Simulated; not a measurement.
Program: an electronic-structure code. Geometries: PBE0-D4/def2-TZVP. ΔE: electronic, gas phase. CCSD(T)/CBS adds triple-zeta CCSD(T) − MP2 to the extrapolated MP2 energy (def2 sets, frozen cores). DFT in def2-TZVPP. One conformer a species, not always the lowest.

`FC1C[SiH2]1` + `C[SiH]([SiH3])BN` → `F[C@H]1C[Si@H]1[SiH3]` + `C[SiH2]BN`  (redistribution)

```tsv
level	ΔE (kJ/mol)
r2SCAN	-7.3
MP2/def2-TZVPP	-7.8
```

What does CCSD(T)/CBS give? (An estimate is asked.)

Computed: -7.2 kJ/mol. The listed levels differ from it by -0.1, -0.6 kJ/mol.

Largest T1 diagnostic among the species: 0.013.

CCSD(T)/CBS has its own doubt, a few kJ/mol and more with outer-core shells, so smaller differences from it don't rank the levels.

Wall times of runs on species here: CCSD(T)/def2-TZVPP single point (4 runs), 76 s to 16 min each. They ran on 2 to 4 threads of Arm Neoverse V1 or Arm Neoverse V2. Shared hosts; development build.
